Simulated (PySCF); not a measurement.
C3H3, charge +1, singlet, at a GFN2-xTB geometry (a state made from the parent by changing its charge). Base run: PySCF with B3LYP/def2-SVP.

Input for PySCF:
```python
from pyscf import gto, scf, dft

mol = gto.Mole()
mol.atom = '''
    C     1.25797872    0.12602999    0.41916556
    C     0.09546177    0.00580433    0.03329170
    C    -1.16600528   -0.11676867   -0.38853805
    H     2.26494815    0.24117708    0.74906539
    H    -1.66396864    0.70751037   -0.89936708
    H    -1.72559073   -1.03908139   -0.23321361
'''
mol.basis = 'def2-svp'
mol.charge = 1
mol.verbose = 4
mol.build()

mf = dft.RKS(mol)
mf.xc = 'b3lyp'
mf.kernel()
```

The base run was repeated with changes; each row names its change, and settings that it needs were set with it.

| change | ΔE vs base (mEh) | SCF cycles | outcome |
|---|---|---|---|
| base | 0.000 | 9 | converged |
| conv_tol = 1e-12 | 0.000 | 11 | converged |
| conv_tol = 1e-6 | 0.000 | 7 | converged |
| damp = 0.5; diis_start_cycle = 5 | 0.000 | 12 | converged |
| solver = newton; init_guess = 1e | 0.000 | - | converged |
| diis_space = 20 | 0.000 | 9 | converged |
| init_guess = atom | 0.000 | 9 | converged |
| DIIS = ADIIS | 0.000 | 18 | converged |
| init_guess = 1e | 0.000 | 13 | converged |
| diis = off; damp = 0.6 (with mf.diis_start_cycle = 200; with mf.max_cycle = 150) | 0.000 | 18 | converged |
| conv_tol = 1e-11 | 0.000 | 10 | converged |
| diis = off (with mf.max_cycle = 100) | - | 100 | not converged |
| diis = off; damp = 0.3 (with mf.diis_start_cycle = 200; with mf.max_cycle = 150) | - | 150 | not converged |
